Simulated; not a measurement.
Results of a calculation; reference values are marked as such.
Cf XXXIV, 65 electrons, occupied as [Kr] 4d10 4f14 5s2 5p3.

Level of theory: Dirac Kohn-Sham, relativistic LDA (MacDonald-Vosko exchange, VWN5 correlation), spin-unpolarised, spherical densities, finite nucleus; open shells fill j = l - 1/2 first; Fermi nuclear charge, rms radius 5.84 fm (estimated from 0.836 A^(1/3) + 0.57 fm) (a radial shooting solver on a logarithmic mesh with Libxc functionals).

Energy parts (eV):
| part | energy |
|---|---|
| total | -883826.28 |
| kinetic | 1119290.22 |
| electron-nucleus | -2249844.16 |
| Hartree | 257486.82 |
| exchange-correlation | -10759.16 |

Orbitals (lengths in bohr, moments of r in powers of bohr; r(max) is where P^2 peaks):
| orbital | occ. | eigenvalue (eV) | r(max) | <r> |
|---|---|---|---|---|
| 1s1/2 | 2 | -135029.5 | 0.007262 | 0.01247 |
| 2s1/2 | 2 | -26687.60 | 0.04422 | 0.05142 |
| 2p1/2 | 2 | -25867.35 | 0.03094 | 0.04123 |
| 2p3/2 | 4 | -20687.81 | 0.04063 | 0.05223 |
| 3s1/2 | 2 | -7610.112 | 0.1250 | 0.1340 |
| 3p1/2 | 2 | -7228.815 | 0.1152 | 0.1253 |
| 3p3/2 | 4 | -6009.850 | 0.1342 | 0.1449 |
| 3d3/2 | 4 | -5408.750 | 0.1025 | 0.1243 |
| 3d5/2 | 6 | -5168.633 | 0.1074 | 0.1300 |
| 4s1/2 | 2 | -2707.362 | 0.2762 | 0.2875 |
| 4p1/2 | 2 | -2530.097 | 0.2711 | 0.2842 |
| 4p3/2 | 4 | -2194.742 | 0.3068 | 0.3207 |
| 4d3/2 | 4 | -1913.388 | 0.2926 | 0.3132 |
| 4d5/2 | 6 | -1851.839 | 0.3024 | 0.3235 |
| 4f5/2 | 6 | -1480.623 | 0.2511 | 0.3035 |
| 4f7/2 | 8 | -1463.199 | 0.2553 | 0.3082 |
| 5s1/2 | 2 | -1282.976 | 0.5453 | 0.5510 |
| 5p1/2 | 2 | -1205.174 | 0.5525 | 0.5599 |
| 5p3/2 | 1 | -1097.102 | 0.6107 | 0.6135 |

The highest occupied level is 5p3/2 at -1097.1 eV. The electron density at the nucleus is 1.008e+07 e/bohr^3. The density falls to 0.001 e/bohr^3 at r = 1.30 bohr.

The run behind this took 0.13 s of wall time on one thread (processor not recorded).
